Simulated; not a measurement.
Reactions of C3H6O3 (`COCOC=O`).

Program: an electronic-structure code. Geometries: PBE0-D4/def2-TZVP. ΔE: electronic, gas phase. CCSD(T)/CBS is the MP2 limit (def2-TZVPP, def2-QZVPP) plus CCSD(T) − MP2 in def2-TZVPP, frozen cores. This one scheme is used for every species. Double bonds are as drawn, so ΔE can hold a change between cis and trans. Functionals use def2-TZVPP. Elements past krypton have def2 core potentials. For Se, Sn outer-core shells are correlated without core-valence functions, which leaves a few kJ/mol of doubt a bond. Scalar relativity is left out up to krypton. One conformer a species, not always the lowest.

```csv
reaction,PBE0-D4 (kcal/mol),ωB97X-V (kcal/mol),CCSD/CBS(def2) (kcal/mol)
`COCOC=O` + `C/N=C/O` → `C/N=C(/O)C=O` + `COCO`,13.6,13.9,12.2
`COCOC=O` + `C#CO` → `C#COC=O` + `COCO`,5.5,5.6,4.8
`COCOC=O` + `[CH3][SnH]([OH])[OH]` → `C[O][SnH]([CH3])[OH]` + `O=COCO`,1.7,2.1,2.1
`COCOC=O` + `BN` → `BNCOC` + `O=CO`,-2.1,-1.0,-1.8
`COCOC=O` + `[SiH3]S` → `COCS[SiH3]` + `O=CO`,-4.9,-2.9,-3.4
`COCOC=O` + `P[SeH]` → `C[Se]P` + `O=COCO`,-12.6,-11.4,-12.5
`COCOC=O` + NH₃ → `NCOC=O` + CH₃OH,-1.1,-0.3,-0.7
```

Give the CCSD(T)/CBS values in the same order. (An estimate is asked.)

Computed: 12.0, 4.7, 1.9, -1.7, -4.2, -13.1, -0.4 kcal/mol.

Largest T1 diagnostic: 0.016, for `O=CO`.

Wall times of runs on species here: PBE0-D4/def2-TZVP vibrational analysis (13 runs), 7.5 s to 4.2 min each. They ran on 2 to 4 threads of various AMD EPYC, Arm Neoverse and Intel Xeon processors (where recorded). Some shared hosts; development build.
